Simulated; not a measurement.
Cm3+, configuration [Rn] 5f7.

Calculated with a radial shooting solver on a logarithmic mesh with Libxc functionals: scalar-relativistic Kohn-Sham, Slater X-alpha with alpha = 0.633, spin-polarised, spherical densities, finite nucleus; open shells are filled with parallel spins first (spin-orbit coupling, left out, can overturn this in heavy ions); Fermi nuclear charge, rms radius 5.8153 fm.

Energy parts (eV):
total: -847582.82
kinetic: 1014127.11
electron-nucleus: -2160258.95
Hartree: 311045.64
exchange: -12496.63

Orbitals (lengths in bohr, moments of r in powers of bohr; r(90%) holds 90 % of the orbital's charge):
orbital  occ.  eigenvalue (eV)  r(90%)      <r^2>   <1/r>
1s up       1        -128571.9  0.0238  0.0002321   132.4
1s down     1        -128571.9  0.0238  0.0002321   132.4
2s up       1        -24454.19  0.0842   0.003447   31.25
2s down     1        -24454.15  0.0842   0.003447   31.25
2p up       3        -20024.10  0.0830   0.003152   25.50
2p down     3        -20024.06  0.0830   0.003152   25.50
3s up       1        -6274.978   0.204    0.02210   11.48
3s down     1        -6274.192   0.204    0.02209   11.48
3p up       3        -5057.527   0.216    0.02408   9.870
3p down     3        -5056.710   0.216    0.02408   9.871
3d up       5        -4064.715   0.203    0.02013   9.112
3d down     5        -4064.054   0.203    0.02012   9.112
4s up       1        -1654.811   0.428     0.1011   5.025
4s down     1        -1654.221   0.428     0.1011   5.024
4p up       3        -1257.714   0.468     0.1193   4.370
4p down     3        -1257.163   0.468     0.1193   4.370
4d up       5        -880.7730   0.496     0.1295   3.946
4d down     5        -880.1645   0.495     0.1295   3.947
4f up       7        -489.8302   0.506     0.1255   3.608
4f down     7        -488.9808   0.505     0.1253   3.609
5s up       1        -395.0961   0.866     0.4218   2.301
5s down     1        -392.3237   0.864     0.4197   2.309
5p up       3        -269.5282   0.986     0.5406   1.971
5p down     3        -266.0277   0.983     0.5372   1.979
5d up       5        -143.7065    1.17     0.7401   1.646
5d down     5        -139.5556    1.17     0.7358   1.654
5f up       7         -30.0750    1.91      1.746   1.101
5f down     0         -25.8964    2.00      1.886   1.080
6s up       1         -79.4624    1.90      2.001  0.9890
6s down     1         -75.3827    1.92      2.044  0.9775
6p up       3         -49.0047    2.37      3.051  0.7839
6p down     3         -45.8778    2.43      3.181  0.7656

The highest occupied level is 5f up at -30.075 eV. Spin moment in Bohr magnetons: 7. Summed over all electrons, <r^2> = 50.80 bohr^2, which gives a Langevin (diamagnetic) susceptibility term of -40.2 x 10^-6 cm^3/mol.

Cost: the run behind this took 0.32 s of wall time on one thread (processor not recorded).
